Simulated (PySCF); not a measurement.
Solvent effects on NMR parameters

Mapped SMILES: `[CH2:1]=[C:2]([CH2:3][Cl:4])[O:5][C:6](=[O:7])[CH2:8][CH3:9]`. Hydrogens are named by the atom that carries them. Ha(C1) is cis to C3; Hb(C1) is trans to C3.

GIAO PBE0/pcSseg-1 in PySCF 2.14 on one PBE0-D3(BJ)/def2-SVP conformer, non-relativistic, equivalent nuclei averaged. Solvents enter as an IEF-PCM continuum (dichloromethane with ε = 8.9, acetone with ε = 20.5) around the gas-phase geometry. Shifts are referred to TMS computed in the same medium.

Gas phase, δ in ppm: C6 176.8, C2 157.8, C1 109.1, C3 52.1, C8 30.0, C9 9.3, Hb(C1) 6.72, Ha(C1) 5.10, H(C3) 3.76, H(C8) 2.37, H(C9) 1.10. Dipole moment 1.88 D.

Q: How does each δ change in the continuum?

A: 
```json
{"atoms": "C6", "environment": "ester carbonyl carbon", "Δδ, dichloromethane": "+3.8", "Δδ, acetone": "+4.2"}
{"atoms": "C2", "environment": "alkene carbon bearing oxygen", "Δδ, dichloromethane": "+1.2", "Δδ, acetone": "+1.4"}
{"atoms": "C1", "environment": "β carbon of an enol-ether or enamine type C=C", "Δδ, dichloromethane": "+1.2", "Δδ, acetone": "+1.3"}
{"atoms": "C3", "environment": "allylic sp3 CH2 bonded to Cl", "Δδ, dichloromethane": "+1.0", "Δδ, acetone": "+1.2"}
{"atoms": "C8", "environment": "sp3 CH2 α to a carbonyl", "Δδ, dichloromethane": "+1.1", "Δδ, acetone": "+1.3"}
{"atoms": "C9", "environment": "methyl carbon", "Δδ, dichloromethane": "+0.3", "Δδ, acetone": "+0.4"}
{"atoms": "Hb(C1)", "environment": "hydrogen on a β carbon of an enol-ether or enamine type C=C", "Δδ, dichloromethane": "-0.16", "Δδ, acetone": "-0.17"}
{"atoms": "Ha(C1)", "environment": "hydrogen on a β carbon of an enol-ether or enamine type C=C", "Δδ, dichloromethane": "+0.28", "Δδ, acetone": "+0.32"}
{"atoms": "H(C3)", "environment": "hydrogen on an allylic sp3 CH2 bonded to Cl", "Δδ, dichloromethane": "+0.30", "Δδ, acetone": "+0.34"}
{"atoms": "H(C8)", "environment": "hydrogen on an sp3 CH2 α to a carbonyl", "Δδ, dichloromethane": "+0.18", "Δδ, acetone": "+0.20"}
{"atoms": "H(C9)", "environment": "hydrogen on a methyl carbon", "Δδ, dichloromethane": "-0.01", "Δδ, acetone": "-0.02"}
```

Changes are relative to the gas phase. The dipole moment becomes 2.44 D in dichloromethane, 2.52 D in acetone.

Q: Which of the listed nuclei move most (in ppm), and what does the model miss? (N and O are left out, as their reference compounds move with the solvent too.)

A: C6 (ester carbonyl carbon, +4.2 ppm) in acetone. A continuum only polarises the solute; specific hydrogen bonds, the anisotropy of aromatic solvents and changes of geometry or conformer are outside it.

Run times: 3 timed runs behind this (PBE0/pcSseg-1 NMR shielding; inputs of 18 atoms) needed 34 to 70 s of wall time each, on one thread of Arm Neoverse N1 (where recorded). Some hosts were shared with other jobs, which can slow a run.
